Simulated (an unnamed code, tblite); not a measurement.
Cost and result up the ladder for HfCp(NMe2)3 (C₁₁H₂₃HfN₃) (38 atoms). The state is a singlet with charge 0. Geometry: PBE-D4/def2-SVP.

Cartesian coordinates in Å:
```
Hf -0.1774 -0.0629 -0.2302
C -0.7511 -0.6147 -2.6595
C -1.5063 0.5578 -2.3605
C -2.4942 0.2075 -1.3951
C -2.3550 -1.1838 -1.1009
C -1.2798 -1.6926 -1.8839
H 0.0826 -0.6871 -3.3708
H -1.3548 1.5539 -2.7948
H -3.2369 0.8917 -0.9650
H -2.9689 -1.7594 -0.3962
H -0.9210 -2.7295 -1.8989
N -1.0422 -0.0053 1.6574
C -0.1590 -0.2138 2.7976
C -2.4077 0.1912 2.0981
H -0.1500 0.6711 3.4820
H 0.8836 -0.3921 2.4641
H -0.4728 -1.0928 3.4149
H -3.0931 0.3569 1.2459
H -2.7915 -0.6863 2.6777
H -2.5006 1.0778 2.7739
N 0.7657 1.7710 -0.3862
C 1.4477 2.1611 -1.6033
C 0.7378 2.8396 0.5929
H 0.9628 3.0351 -2.1089
H 1.4753 1.3272 -2.3376
H 2.5104 2.4519 -1.4101
H 0.2242 2.5097 1.5176
H 1.7685 3.1720 0.8730
H 0.2037 3.7477 0.2140
N 1.4378 -1.3389 0.0270
C 1.1951 -2.7313 0.3464
C 2.8477 -1.0460 -0.1257
H 1.5413 -3.4309 -0.4573
H 0.1117 -2.9239 0.5075
H 1.7175 -3.0395 1.2869
H 3.0026 0.0299 -0.3406
H 3.4250 -1.2896 0.8024
H 3.3212 -1.6328 -0.9537
```

The unnamed code on 2 threads of AMD EPYC 7R13 on a shared host and a share (18 GiB) of an NVIDIA H100 80GB HBM3; xTB runs through tblite. Times are rough, summed over both states, and most runs start from the orbitals of an earlier one. ωB97X-V/def2-TZVP serves as the yardstick here, not as an exact answer. The other state is a doublet.

In the def2 sets Hf takes a core potential; there is no spin–orbit coupling. The xTB rows come from tblite. Single mean-field runs in def2-TZVP are fitted with def2-universal-jkfit.

Raw xTB energies of ions are shifted by several eV.

| level | functions | wall time | vertical IE (eV) | difference from ωB97X-V/def2-TZVP (eV) |
| --- | --- | --- | --- | --- |
| GFN2-xTB | 88 | – | 10.80 | 3.45 |
| GFN1-xTB | 111 | – | 11.75 | 4.40 |
| PBE-D4/def2-TZVP (with forces) | 612 | 9.5 s | 6.62 | -0.72 |
| PBE0-D4/def2-TZVP (with forces) | 612 | 13 s | 7.00 | -0.35 |
| ωB97X-V/def2-TZVP | 612 | 26 s | 7.34 | 0.00 |
